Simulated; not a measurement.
`COB(Br)Br` → `BrBBr` + `C=O`  (β-hydride elimination)

Gas-phase electronic energies from the program, PBE0-D4/def2-TZVP geometries. CCSD(T)/CBS is the MP2 limit (def2-TZVPP, def2-QZVPP) plus CCSD(T) − MP2 in def2-TZVPP, frozen cores. This one scheme is used for every species. DFT in def2-TZVPP. B3LYP here is the variant with VWN-RPA as its local correlation; programs differ in this. For Br outer-core shells are correlated without core-valence functions, which leaves a few kJ/mol of doubt a bond. Scalar relativity is left out up to krypton. One conformer a species, not always the lowest.

`COB(Br)Br`:

Z-matrix (Å, degrees):
```
C
O 1 1.418
H 1 1.090 2 111.5
H 1 1.090 2 108.0 3 120.9
H 1 1.090 2 108.2 3 -121.0
B 2 1.326 1 127.2 3 2.8
Br 6 1.928 2 123.5 1 -0.1
Br 6 1.915 2 117.8 1 179.9
```

`BrBBr`:

Cartesian coordinates in Å:
```
Br -1.724 0.515 -0.238
B 0.088 0.097 0.102
Br 0.919 -1.403 -0.694
H 0.717 0.790 0.830
```

`C=O`:

Cartesian coordinates in Å:
```
C 0.000 0.001 -0.005
O -0.027 -0.293 1.153
H -0.807 -0.294 -0.706
H 0.834 0.586 -0.443
```

(1) Is it downhill or uphill in electronic energy at CCSD(T)/CBS, and by how much? (Best estimate.)

(2) What do these levels give: revPBE-D4, BLYP-D4, B97M-V, r2SCANh-D4, B3LYP, r2SCANh, LC-ωPBE, HF/def2-SVP, CCSD/def2-TZVPP, HF/CBS(def2), MP2/CBS(def2), CCSD/CBS(def2)? (An estimate is asked.)

Largest T1 diagnostic among the species: 0.015.

## Answers

(1) The calculation gave: Uphill: ΔE = +57.7 kcal/mol.

(2) Computed: revPBE-D4 55.1, BLYP-D4 53.3, B97M-V 58.4, r2SCANh-D4 60.5, B3LYP 53.2, r2SCANh 59.9, LC-ωPBE 59.9, HF/def2-SVP 54.5, CCSD/def2-TZVPP 56.1, HF/CBS(def2) 51.4, MP2/CBS(def2) 60.3, CCSD/CBS(def2) 57.5 kcal/mol.

From BLYP to BHLYP (50 % exact exchange), in def2-TZVPP and without D4, ΔE moves by +8.4 kcal/mol. Leaving LDA and LC-ωPBE aside and taking each functional with its dispersion term where it has one, the values, not all of them listed here, spread over 8.6 kcal/mol, from BLYP-D4 to r2SCAN0-D4. LDA lies +14.5 kcal/mol from PBE without D4. In def2-TZVPP, CCSD(T) changes the Hartree–Fock value by +4.9 kcal/mol (the triples alone add +0.2 kcal/mol) and MP2 changes it by +7.4 kcal/mol.

Wall times of runs on species here (4 to 8 atoms): BLYP-D4/def2-TZVPP single point (3 runs), 0.35 to 1.8 s each on 2 to 4 threads; LC-wPBE/def2-TZVPP single point, 1.1 s on 4 threads; CCSD(T)/def2-SVP single point (3 runs), 0.3 to 11 s each on 2 to 4 threads; B97M-V/def2-TZVPP single point (3 runs), 1.1 to 7.5 s each on 2 to 4 threads; PBE0-D4/def2-TZVP relaxation (3 runs), 4.1 to 22 s each on 2 to 4 threads; PBE0-D4/def2-TZVP vibrational analysis (3 runs), 4 s to 2.6 min each on 2 to 4 threads. The processor was Arm Neoverse V1 (where recorded). Some hosts were shared, and the program was a development build.
